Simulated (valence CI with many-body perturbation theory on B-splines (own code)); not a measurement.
Results of a calculation; reference values are marked as such.
**Hyperfine factors and g values of Ac76+**

Method: relativistic CI+MBPT: three valence electrons over a frozen Dirac-Fock core [Ne], a basis of 11 s, 11 p, 9 d, 7 f, 5 g, 2 h, 1 i functions for each j, with the one-electron correlation potential Σ1 (screened to all orders), the two-electron term Σ2, the three-electron term Σ3, Breit, model QED; selected single and double excitations, second order for the rest (own B-spline code, finite nucleus).

No measured spectrum was set against this ion. As an estimate, large intervals hold to a few tenths of a per cent, small ones and those within an open d or f shell to about a per cent.

A/g_I is the dipole constant over the nuclear g factor μ/I (μ in nuclear magnetons, uniformly magnetised nucleus), B/Q the quadrupole constant per barn. Both hold the static response of the core; the bare values leave it out. Large factors of s and p1/2 electrons are usually good to 5 to 10 %; those of open d and f shells near neutrality can be off by tens of per cent, and small factors of p3/2, d and f electrons come from cancelling terms and can be off by a factor of two or in sign, in half-filled shells by more. B is blank for J = 1/2, where it vanishes, and for nearly pure S terms. Energies count from the lowest level.

Levels are named by their leading jj configuration (3d3/2^4 stands for four electrons in 3d with j = 3/2), which in mixed levels can hold well under half, so a name can repeat and another be missing. Letters in brackets count levels of one name in rising energy.

```csv
Level,E (× 10³ cm⁻¹),g,A/g_I (MHz),A/g_I bare,B/Q (MHz/b),B/Q bare
(3s^2 3p1/2) J=1/2,0.00,0.636,5270000,5190000,,
(3s 3p1/2^2) J=1/2,1847.8,2.038,1.50e+07,1.47e+07,,
(3s^2 3p3/2) J=3/2,7203.6,1.313,425000,423000,883000,873000
(3s 3p1/2 3p3/2) J=3/2 [a],8725.4,1.601,3070000,3020000,721000,713000
(3s 3p1/2 3p3/2) J=5/2,8917.3,1.318,4270000,4200000,785000,776000
(3s 3p1/2 3p3/2) J=3/2 [b],9100.2,0.967,540000,539000,346000,343000
(3s 3p1/2 3p3/2) J=1/2,9228.2,1.286,-6020000,-5900000,,
(3s^2 3d3/2) J=3/2,9624.6,0.834,29000,38500,237000,238000
(3s 3p1/2 3d3/2) J=3/2 [a],10842,0.716,-787000,-764000,298000,298000
(3p1/2^2 3p3/2) J=3/2,11000,1.054,638000,634000,571000,566000
(3s^2 3d5/2) J=5/2,11052,1.183,127000,131000,178000,181000
(3s 3p1/2 3d3/2) J=5/2,11062,1.002,4170000,4100000,108000,112000
(3s 3p1/2 3d3/2) J=1/2,11345,0.410,-6370000,-6240000,,
(3s 3p1/2 3d3/2) J=3/2 [b],11454,1.260,3490000,3440000,222000,221000
(3s 3p1/2 3d5/2) J=5/2 [a],12612,1.343,1380000,1360000,168000,171000
(3s 3p1/2 3d5/2) J=7/2,12771,1.223,2950000,2910000,91400,95300
(3s 3p1/2 3d5/2) J=5/2 [b],12873,1.028,-42200,-32600,168000,170000
(3s 3p1/2 3d5/2) J=3/2,12909,1.112,-3780000,-3700000,96800,98600
(3p1/2^2 3d3/2) J=3/2,13098,0.773,233000,235000,157000,160000
(3p1/2^2 3d5/2) J=5/2,14817,1.183,77000,87100,144000,148000
(3s 3p3/2^2) J=5/2,16040,1.434,3340000,3290000,105000,104000
(3s 3p3/2^2) J=1/2,16428,1.941,1.50e+07,1.48e+07,,
(3s 3p3/2^2) J=3/2,16500,1.183,-2500000,-2450000,-84200,-83300
(3p1/2 3p3/2^2) J=5/2,18008,1.185,2200000,2170000,52200,51900
(3p1/2 3p3/2^2) J=3/2,18091,1.423,223000,232000,-23500,-23600
(3s 3p3/2 3d3/2) J=1/2 [a],18247,1.482,1.01e+07,9920000,,
(3s 3p3/2 3d3/2) J=3/2 [a],18273,1.251,928000,920000,29700,26700
(3s 3p3/2 3d3/2) J=1/2 [b],18305,1.318,1590000,1580000,,
(3s 3p3/2 3d3/2) J=7/2,18342,1.199,2400000,2370000,1010000,1000000
(3s 3p3/2 3d3/2) J=5/2 [a],18355,1.163,910000,904000,453000,448000
(3s 3p3/2 3d3/2) J=3/2 [b],18653,0.994,826000,819000,-441000,-436000
(3s 3p3/2 3d3/2) J=5/2 [b],18763,0.979,-323000,-308000,436000,436000
(3s 3p3/2 3d3/2) J=1/2 [c],18839,0.613,3810000,3740000,,
(3s 3p3/2 3d5/2) J=9/2,19607,1.313,1860000,1830000,1070000,1060000
(3s 3p3/2 3d5/2) J=5/2 [a],19832,1.337,2830000,2780000,-477000,-471000
(3s 3p3/2 3d5/2) J=7/2 [a],19909,1.259,1230000,1220000,474000,472000
(3s 3p3/2 3d5/2) J=3/2 [a],19956,1.130,-1450000,-1410000,-506000,-501000
(3p1/2 3p3/2 3d3/2) J=5/2 [a],20014,0.944,1400000,1380000,-63200,-61100
(3p1/2 3p3/2 3d3/2) J=3/2 [a],20103,0.881,823000,816000,-486000,-481000
(3s 3p3/2 3d5/2) J=7/2 [b],20120,1.188,-349000,-333000,515000,514000
```

(1) Take the isotope of mass number 227, with I = 3/2, μ = 1.1 μN and Q = 1.74 b. What is the hyperfine structure of (3s^2 3d3/2) J=3/2?

Answers

(1) From the table A = 21200 MHz, B = 412000 MHz. Shifts from the centre of gravity in MHz: F = 0: 436000, F = 1: 44700, F = 2: -325000, F = 3: 151000.

Time and hardware: the run behind this took 65 s of wall time on one thread of Intel Xeon 6975P-C (Granite Rapids). The host was shared, so the time is rough.
